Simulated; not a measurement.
**One elementary step**

Start structure (ZnH$_{3}$OF, singlet), relaxed at PBE0-D4/def2-TZVP:

```
6
angstrom
Zn -0.4328 -0.6568 -0.0343
F -0.6890 -1.4693 -1.5569
O -0.1599 0.1822 1.4945
H 0.8816 0.9182 -1.4192
H 0.9718 1.2425 -0.7471
H -0.5715 -0.2168 2.2630
```

The step: ZnHOF ([OH][Zn][F]) + H₂ → ZnH₂O ([OH][ZnH]) + HF; bonds formed: Zn1–H5, F2–H4; bonds broken: Zn1–F2, H4–H5. Computed with an electronic-structure code (basis: def2-TZVPP and def2-QZVPP); correlated methods freeze the cores. The 3s and 3p shells of Cu and Zn are frozen; filled d shells are correlated. Extrapolation: Hartree–Fock as exp(−7.88 √X), correlation as X^−2.97. Energies below are by CCSD(T) at an estimated basis limit (MP2 extrapolated from triple and quadruple zeta, plus CCSD(T) − MP2 in triple zeta).

**Question.** What are the electronic barrier and the energy of the step, from the start structure to the end structure? (Judge from chemistry; the value comes from the calculation.)

**Answer.** Computed: Barrier 25.55 kcal/mol; step energy 8.93 kcal/mol (uphill); reverse barrier, their difference, 16.62 kcal/mol. Barrier and step energy count from the start structure, the reverse barrier from the end structure.

The saddle point: One imaginary mode of 969i cm⁻¹.
```json
{"pair": "Zn1–H5", "start (Å)": "2.47", "saddle (Å)": "1.76", "end (Å)": "1.53"}
{"pair": "F2–H4", "start (Å)": "2.86", "saddle (Å)": "1.25", "end (Å)": "0.93"}
{"pair": "Zn1–F2", "start (Å)": "1.74", "saddle (Å)": "1.99", "end (Å)": "2.73"}
{"pair": "H4–H5", "start (Å)": "0.75", "saddle (Å)": "0.98", "end (Å)": "1.94"}
```

Zero-point energy (harmonic, PBE0-D4): ZPE is 17.25 kcal/mol at the start and 17.51 kcal/mol at the saddle, so the barrier goes from 25.55 to 25.80 kcal/mol.

T1 diagnostic: at most 0.018.

Labels in which every atom is bracketed show which atoms are joined, not bond orders.

For scale, one of the runs: CCSD(T)/def2-TZVPP, 168 basis functions (an equivalent command: `dft run in.yaml --threads 4`). The run took 29 s on 4 CPU threads (shared host), with 1.4 GiB of host memory at its peak.
